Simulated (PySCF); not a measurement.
# How methods differ on the ionisation energy of Po⁷³⁺

Po⁷³⁺ [Ne] 3s1 (2S) → Po⁷⁴⁺ [Ne] (1S), as a difference of total energies. Calculation: PySCF 2.14, in an even-tempered Gaussian basis (16 s from 24 bohr⁻², ratio 2.5; 10 p from 31 bohr⁻², ratio 2.5; 4 d from 110 bohr⁻², ratio 2.7; 4 f from 170 bohr⁻², ratio 2.7); the non-relativistic Hamiltonian (point nucleus). Correlated levels: outer shells: 1s2 frozen; virtual orbitals above 40 to 60 times the deepest correlated orbital energy dropped. The calculations carry no spin-orbit coupling.

```tsv
method	ionisation energy (eV)
UHF	8754.3
LDA	8757.9
PBE	8763.3
PBE0	8761.2
r2SCAN	8752.2
r2SCANh	8752.5
B2PLYP	8759.1
MP2 (outer shells)	8755.0
SCS-MP2 (outer shells)	8754.9
```

The gap to the reference is mostly relativistic.

For comparison: 9710 ± 90 eV (theoretical estimate listed by NIST; NIST Atomic Spectra Database, ionization energies).
